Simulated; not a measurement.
Reactions of CH$_{5}$FN$_{2}$Si, SMILES `N=C[SiH](N)F`.

Computed with an electronic-structure code on PBE0-D4/def2-TZVP structures; ΔE is electronic, products minus reactants. CBS: MP2 limit from def2 TZ/QZ plus the TZ coupled-cluster correction, frozen cores. This one scheme is used for every species. Double bonds are as drawn, so ΔE can hold a change between cis and trans. Functionals use def2-TZVPP. Elements past krypton have def2 core potentials. For Sn outer-core shells are correlated without core-valence functions, which leaves a few kJ/mol of doubt a bond. Each species was taken in one conformer, which may not be the lowest.

```json
{"reaction": "`N=C[SiH](N)F` + CH₃NH₂ → `CN[SiH](N)F` + `C=N`", "HF/CBS(def2) (kJ/mol)": "-89", "ωB97M-V (kJ/mol)": "-79", "MP2/CBS(def2) (kJ/mol)": "-84", "CCSD(T)/CBS(def2) (kJ/mol)": "-81"}
{"reaction": "`N=C[SiH](N)F` + CH₃OH → `COC=N` + `N[SiH2]F`", "HF/CBS(def2) (kJ/mol)": "-29", "ωB97M-V (kJ/mol)": "-22", "MP2/CBS(def2) (kJ/mol)": "-20", "CCSD(T)/CBS(def2) (kJ/mol)": "-16"}
{"reaction": "`N=C[SiH](N)F` + `[CH3][SnH3]` → `N=C[CH2][SnH3]` + `N[SiH2]F`", "HF/CBS(def2) (kJ/mol)": "6", "ωB97M-V (kJ/mol)": "11", "MP2/CBS(def2) (kJ/mol)": "3", "CCSD(T)/CBS(def2) (kJ/mol)": "9"}
{"reaction": "`N=C[SiH](N)F` + `B/C=C/CF` → `B/C=C\\[SiH](N)F` + `N=CCF`", "HF/CBS(def2) (kJ/mol)": "-4", "ωB97M-V (kJ/mol)": "-5", "MP2/CBS(def2) (kJ/mol)": "-6", "CCSD(T)/CBS(def2) (kJ/mol)": "-6"}
```

Largest T1 diagnostic: 0.014, for `COC=N`.

Wall times of runs on species here (5 to 13 atoms): PBE0-D4/def2-TZVPP single point (12 runs), 0.8 to 3.8 s each; wB97M-V/def2-TZVPP single point (12 runs), 3.3 to 15 s each; PBE0-D4/def2-TZVP relaxation (12 runs), 4.4 to 46 s each; CCSD(T)/def2-TZVPP single point (12 runs), 2.5 s to 15 min each. They ran on 2 to 4 threads of various Arm Neoverse and Intel Xeon processors (where recorded). Some hosts were shared, and the program was a development build.
